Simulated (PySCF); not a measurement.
1-ethenoxypropa-1,2-diene (C5H6O), SMILES C=C=COC=C. Atoms are numbered in the order given.

```xyz
12

C      2.7311     0.7270     0.6344
C      1.5993     0.2915     0.1435
C      0.4862    -0.1606    -0.3857
O     -0.4799    -0.7958     0.3585
C     -1.7847    -0.5606     0.0543
C     -2.2778     0.4165    -0.7142
H      3.6001     0.0668     0.7471
H      2.8544     1.7677     0.9583
H      0.2869    -0.1017    -1.4636
H     -2.4210    -1.3002     0.5477
H     -1.6513     1.1830    -1.1734
H     -3.3549     0.4688    -0.8770
```
Charge 0, spin multiplicity 1.

The structure is a stationary point at B3LYP-D3(BJ)/def2-SVP. One conformer was computed; it need not be the lowest.

Computed with PBE0/def2-TZVP in PySCF.

ESP charges are fitted to the potential on shells at 1.4 to 2.0 van der Waals radii. Atomic charges (e):

| atom | ESP fit | Mulliken | IAO | meta-Löwdin | Löwdin |
|---|---|---|---|---|---|
| C1 | -0.54 | -0.27 | -0.33 | -0.27 | -0.19 |
| C2 | 0.13 | 0.01 | -0.02 | -0.02 | ___ |
| C3 | -0.13 | -0.08 | 0.00 | 0.02 | ___ |
| O4 | -0.16 | -0.20 | -0.29 | -0.29 | ___ |
| C5 | 0.14 | 0.05 | 0.07 | 0.09 | -0.30 |
| C6 | -0.61 | -0.36 | -0.42 | -0.36 | -0.27 |
| H7 | 0.23 | 0.15 | 0.17 | 0.14 | ___ |
| H8 | 0.23 | 0.15 | 0.17 | 0.14 | ___ |
| H9 | 0.16 | 0.14 | 0.16 | 0.13 | 0.15 |
| H10 | 0.12 | 0.13 | 0.17 | 0.13 | ___ |
| H11 | 0.23 | 0.15 | 0.16 | 0.13 | 0.13 |
| H12 | 0.21 | 0.13 | 0.17 | 0.14 | 0.13 |

Problem. Fill in the missing entries. (Estimate from the structure and the level; the computed values follow.)

Solution. 
- C2, Löwdin: -0.10
- C3, Löwdin: -0.26
- O4, Löwdin: 0.29
- H7, Löwdin: 0.14
- H8, Löwdin: 0.14
- H10, Löwdin: 0.14

Computed Mayer and Wiberg (Löwdin basis) orders of the bonds:
| bond | Mayer | Wiberg |
|---|---|---|
| C1–C2 | 1.99 | 2.20 |
| C2–C3 | 1.89 | 2.04 |
| C3–O4 | 1.03 | 1.48 |
| O4–C5 | 1.09 | 1.58 |
| C5–C6 | 1.87 | 2.18 |
| C1–H7 | 0.92 | 0.87 |
| C1–H8 | 0.94 | 0.87 |
| C3–H9 | 0.94 | 0.82 |
| C5–H10 | 0.96 | 0.85 |
| C6–H11 | 0.96 | 0.88 |
| C6–H12 | 0.95 | 0.88 |
